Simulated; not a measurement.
A nudged elastic band was laid between two geometries of CH$_{5}$FGeSSi (10 atoms, charge 0, multiplicity 1).

Theory: RKS PBE-D4/def2-SVP.

```
movable images  : 9
climbing image  : yes
spring          : 5.0 eV/Å²
optimiser       : quadratic models (default)
start path      : through a guess of the saddle point
force threshold : 0.05 eV/Å
iteration limit : 60
end points      : relaxed
```

Image 0:

```xyz
10
Properties=species:S:1:pos:R:3
F -0.965 1.018 2.345
Ge -1.039 -0.102 0.983
C 0.777 -0.506 0.336
Si 0.472 0.373 -1.331
S -1.591 0.972 -0.917
H -2.034 -1.204 1.429
H 1.537 -0.015 0.976
H 1.000 -1.589 0.267
H 0.554 -0.552 -2.514
H 1.372 1.553 -1.572
```

Image 10:

```xyz
10
Properties=species:S:1:pos:R:3
F -0.147 1.733 1.813
Ge -0.626 0.000 1.912
C 0.871 -0.576 0.580
Si 0.256 0.219 -0.979
S -1.950 0.330 -0.575
H -2.147 -1.012 -0.732
H 1.848 -0.181 0.929
H 0.924 -1.683 0.500
H 0.413 -0.533 -2.274
H 0.641 1.652 -1.170
```

(1) What changes between the two ends?

(2) Give the energies along the band, and the barrier.

(3) What is the geometry of the highest image?

(4) What are the harmonic wavenumbers there?

The band took 18 iterations and of the order of 11 core-minutes.

Results:

(1) Bonds broken: Ge2–H6. Bonds formed: S5–H6.

(2) It converged. The highest image is number 4 of 0 to 10, 166.2 kJ/mol above the first end and 102.1 kJ/mol above the last; the last end lies 64.1 kJ/mol above the first. A vibrational analysis at the climbing image gives one clearly imaginary mode, 858i cm⁻¹: a first-order saddle point. The orbitals stay closed-shell, which can raise the energy where a bond breaks towards radicals; this wasn't checked here.

```
image  path coordinate (Å)  energy (kJ/mol)  Ge2–H6 (Å)  S5–H6 (Å)
    0                 0.00              0.0        1.55       3.23
    1                 0.66              1.4        1.55       3.23
    2                 1.32              8.3        1.54       3.12
    3                 1.99             69.8        1.53       2.56
    4                 2.65            166.2        1.62       1.90
    5                 3.29            100.4        2.17       1.40
    6                 3.92             78.6        2.78       1.36
    7                 4.56             70.7        3.18       1.36
    8                 5.20             68.5        3.21       1.36
    9                 5.84             65.8        3.21       1.36
   10                 6.47             64.1        3.21       1.37
```

(3) 
```xyz
10
Properties=species:S:1:pos:R:3:forces:R:3
F -0.886 0.463 2.741 0.00 0.00 0.00
Ge -0.892 -0.508 1.262 0.00 0.00 0.00
C 0.910 -0.394 0.416 0.00 0.00 0.00
Si 0.330 0.260 -1.271 0.00 0.00 0.00
S -1.540 1.159 -0.622 0.00 0.00 -0.01
H -2.117 -0.461 0.197 0.00 0.00 0.00
H 1.440 0.397 0.986 0.00 0.00 0.00
H 1.487 -1.338 0.453 0.00 0.00 0.00
H 0.124 -0.893 -2.216 0.00 0.00 0.00
H 1.226 1.264 -1.944 0.00 0.00 0.00
```

(4) 858i, 85, 135, 191, 241, 248, 462, 497, 574, 600, 658, 674, 679, 738, 803, 914, 928, 951, 1318, 1723, 2154, 2159, 3009, 3091 cm⁻¹.

Run time: 5.7 min on 2 threads of AMD EPYC 7B13 (Zen 3), with other jobs on the host, peak memory 0.2 GiB.
